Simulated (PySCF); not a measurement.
Screening by computed properties: pick the candidate that meets the target.

Species are written as SMILES; each is one conformer at its optimised geometry, gas phase, non-relativistic unless stated; the electronic structure was computed with PySCF and density fitting.

The conformers computed, where there is a choice (atom-mapped SMILES and torsion angles):
- `[CH2:1]=[CH:2][S@@:3]([CH3:4])=[O:5]`: C1–C2–S3–C4 -117°

The conformers of `C[N+]1(C)CCCC1`, `CC(=S)[C@@H]1CN[SiH2]C1` and `COC[C@@H]1CN[SiH2]C1` aren't listed.

(1) Wanted: HOMO–LUMO gap between 6.6 eV and 7.05 eV (PBE0/def2-SVPD) and vertical ionisation energy below 12 eV (ΔSCF PBE0/def2-SVPD), at PBE0-D3(BJ)/def2-SVP geometries. Which candidate meets both?
A. `C[N+]1(C)CCCC1`
B. `C[Si](C)(S)S`
C. `COC[C@@H]1CN[SiH2]C1`
D. `CC(=S)[C@@H]1CN[SiH2]C1`
E. `C=C[S@@](C)=O`

## Answers

(1) C. Computed values:
```
                species  HOMO–LUMO gap  vertical ionisation energy
CC(=S)[C@@H]1CN[SiH2]C1        4.17 eV                     7.91 eV
          C=C[S@@](C)=O        6.17 eV                     8.92 eV
   COC[C@@H]1CN[SiH2]C1        6.99 eV                     8.29 eV
           C[Si](C)(S)S        7.11 eV                     9.04 eV
         C[N+]1(C)CCCC1       10.08 eV                    15.84 eV
```

Time and hardware: 5 timed runs behind this (TDDFT PBE0/def2-SVPD; inputs of 11 to 21 atoms) needed 69 s to 9.1 min of wall time each (median 5.8 min), on one thread of AMD EPYC or Arm Neoverse V1 (where recorded). Some hosts were shared with other jobs, which can slow a run.
